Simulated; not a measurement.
Reactions of Cl2FIn (`[F][In]([Cl])[Cl]`).

Calculated with an electronic-structure code (gas phase, PBE0-D4/def2-TZVP geometries, no zero-point term in ΔE). CBS: MP2 limit from def2 TZ/QZ plus the TZ coupled-cluster correction, frozen cores. This one scheme is used for every species. Functionals use def2-TZVPP. Elements past krypton have def2 core potentials. For In outer-core shells are correlated without core-valence functions, which leaves a few kJ/mol of doubt a bond. One conformer a species, not always the lowest.

```json
{"reaction": "`[F][In]([Cl])[Cl]` + H₂ → `[F][InH][Cl]` + HCl", "ωB97X-V (kJ/mol)": "71", "CCSD(T)/CBS(def2) (kJ/mol)": "75"}
{"reaction": "`[F][In]([Cl])[Cl]` + `[SiH3]N[SiH3]` → `[F][In]([Cl])[N]([SiH3])[SiH3]` + HCl", "ωB97X-V (kJ/mol)": "84", "CCSD(T)/CBS(def2) (kJ/mol)": "70"}
{"reaction": "`[F][In]([Cl])[Cl]` + H₂S → `[SH][In]([Cl])[Cl]` + H–F", "ωB97X-V (kJ/mol)": "-37", "CCSD(T)/CBS(def2) (kJ/mol)": "-49"}
{"reaction": "`[F][In]([Cl])[Cl]` + silanol → `[SiH3][O][In]([Cl])[Cl]` + H–F", "ωB97X-V (kJ/mol)": "15", "CCSD(T)/CBS(def2) (kJ/mol)": "1"}
{"reaction": "`[F][In]([Cl])[Cl]` + `CCC(C)N` → `C[CH2][In]([Cl])[Cl]` + `CC(N)F`", "ωB97X-V (kJ/mol)": "48", "CCSD(T)/CBS(def2) (kJ/mol)": "51"}
```

Largest T1 diagnostic: 0.015, for `[F][InH][Cl]`.

Wall times of runs on species here: PBE0-D4/def2-TZVP vibrational analysis (14 runs), 0.15 s to 4 min each. They ran on 2 to 4 threads of various AMD EPYC, Arm Neoverse and Intel Xeon processors (where recorded), plus one NVIDIA H100 GPU for 2 of the runs. Some shared hosts and GPUs; development build.
